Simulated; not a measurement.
CH₅FN₂Si, SMILES `NC1(F)N[SiH2]1`. Charge 0, multiplicity 1.

```xyz
10

N    -1.3016   -0.1228   -0.7312
C     0.0357    0.2340   -0.4689
F     0.5958    0.9684   -1.5136
N     0.9165   -0.8042   -0.0215
Si    0.6909    0.3318    1.2555
H    -1.3647   -0.6754   -1.5819
H    -1.8810    0.6979   -0.8462
H     0.6434   -1.7692   -0.1325
H     1.8836    1.1080    1.6551
H    -0.2186    0.0315    2.3851
```

Task: What are the harmonic wavenumbers in cm⁻¹ at PBE0-D4/def2-TZVP (finite differences of forces, unscaled)? (Estimate.)

Result: the program gave: 208, 280, 335, 396, 468, 487, 556, 636, 665, 705, 774, 832, 939, 981, 1044, 1137, 1294, 1334, 1655, 2246, 2268, 3497, 3607, 3608.

Task: Is this a minimum?

Result: Yes, all 24 modes are real.

Task: Give the ideal-gas thermochemistry at 298.15 K and 1 bar (rigid rotor, harmonic oscillator; point group C1, symmetry number 1).

Result: Zero-point energy 179.2 kJ/mol; H(298) − E = 197.1 kJ/mol; entropy 314.5 J/(mol·K), of which translation 165.3, rotation 108.9, vibration 40.3; G(298) − E = 103.3 kJ/mol.

Task: Rotational constants (cm⁻¹)?

Result: 0.2167, 0.1125, 0.09722.

Wall-clock times of runs on this molecule (10 atoms): PBE0-D4/def2-TZVP relaxation, 24 s; PBE0-D4/def2-TZVP vibrational analysis, 2 min. They ran on 4 threads of Intel Xeon Platinum 8259CL. The hosts were shared, and the program was a development build.
